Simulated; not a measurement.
Reactions of `COCCF`.

Program: an electronic-structure code. Geometries: PBE0-D4/def2-TZVP. ΔE: electronic, gas phase. CCSD(T)/CBS adds triple-zeta CCSD(T) − MP2 to the extrapolated MP2 energy (def2 sets, frozen cores). This one scheme is used for every species. For Ga, Se outer-core shells are correlated without core-valence functions, which leaves a few kJ/mol of doubt a bond. Scalar relativity is left out up to krypton. One conformer a species, not always the lowest.

```csv
reaction,CCSD/CBS(def2) (kJ/mol),CCSD(T)/CBS(def2) (kJ/mol)
`COCCF` + `NBO` → `NBOCCF` + CH₃OH,9,10
`COCCF` → `CCC(O)F`,-99,-100
`COCCF` + `C[NH][GaH2]` → `C[N]([GaH2])CF` + dimethyl ether,1,0
`COCCF` + `OC(O)F` → `OC(F)OCF` + dimethyl ether,23,22
`COCCF` → `CC(F)CO`,-70,-70
`COCCF` + `N=C=N` → `COCN=C=N` + fluoromethane,24,22
`COCCF` + H₂Se → `COC[SeH]` + fluoromethane,15,12
```

Largest T1 diagnostic: 0.017, for `N=C=N`.

Wall times of runs on species here: PBE0-D4/def2-TZVP vibrational analysis (13 runs), 4.5 s to 2.8 min each. They ran on 2 to 4 threads of various AMD EPYC, Arm Neoverse and Intel Xeon processors (where recorded). Some shared hosts; development build.
